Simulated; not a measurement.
A geometry relaxed with PBE0-D3(BJ)/def2-TZVPD, charge -1, multiplicity 1:

```xyz
7

N     -1.9684    -0.4049     0.0794
Al    -0.4666    -0.1198    -0.9126
Al     1.8170     0.3778     0.2093
H     -2.0223    -0.3929     1.0863
H     -2.8751    -0.5982    -0.3164
H      2.4897     1.8478    -0.1006
H      3.0256    -0.7099    -0.0454
```

Q: Write the SMILES and the bond lengths and angles.

A: `[NH2][Al-][AlH2]`
Bond lengths (Å): N1–Al2 1.822, N1–H4 1.008, N1–H5 1.008, Al2–Al3 2.593, Al3–H6 1.646, Al3–H7 1.646. Bond angles (°): Al2–N1–H4 125.9, Al2–N1–H5 123.9, H4–N1–H5 110.3, N1–Al2–Al3 121.4, Al2–Al3–H6 116.7, Al2–Al3–H7 116.9, H6–Al3–H7 105.1.
